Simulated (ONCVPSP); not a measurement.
## Pseudopotential generation for Fr (Z = 87): ONCV, PBE, scalar-relativistic.

| Item | Value |
| --- | --- |
| Element | Fr (Z = 87) |
| Generator | ONCVPSP 4.0.1 |
| Type | optimised norm-conserving Vanderbilt (ONCV) |
| Functional | PBE |
| Relativity | scalar-relativistic |
| Frozen core | [Xe] 4f14 5d10 |
| Valence charge | 9 |
| Reference configuration | 6s2 6p6 7s1 |
| Partial waves | 6s+7s: rc 2.85 bohr, ncon 4, nbas 9, qcut 3.9 1/bohr, 2 projectors; 6p: rc 3.15 bohr, ncon 4, nbas 7, qcut 3.6 1/bohr, 1 projector; d scattering state at 0.18 Ha: rc 2.80 bohr, ncon 4, nbas 7, qcut 3.2 1/bohr, 2 projectors, debl 1 Ha |
| Local potential | polynomial inside 2.00 bohr (lpopt 2, dvloc0 -1 Ha) |
| Core correction | polynomial model core, fcfact 0.36 |

Poles of the logarithmic derivatives, all-electron (AE) and pseudo (PS). s: poles at -0.9, 2.3 (AE) and -0.9, 2.0, 3.1 (PS) Ha. p: poles at -0.2, 2.4 (AE) and -0.2, 1.4, 3.7 (PS) Ha. d: poles at -2.1, 1.1, 4.9 (AE) and 1.1, 3.8 (PS) Ha. Test radii: s 2.90, p 3.19, d 2.85 bohr.

* Cutoffs needed: 5.2 Ha and 6.5 Ha (the cutoffs (Ha) at which the residual kinetic energy of the hardest occupied pseudo-wave falls to 1 and 0.1 mHa per electron)
* Ghost test: no bound ghost flagged; GHOST(+) flagged for s at 74.4 eV
* Largest excitation error: +19 meV (all-electron minus pseudo) for 6s2 6p6 7s0 7p1, out of 4 test configurations
* rms error of d²Exc/dni dnj: 4.95 mHa without and 1.33 mHa with the model core

The ONCVPSP run behind this took 4.8 s of wall time on one thread (processor not recorded).
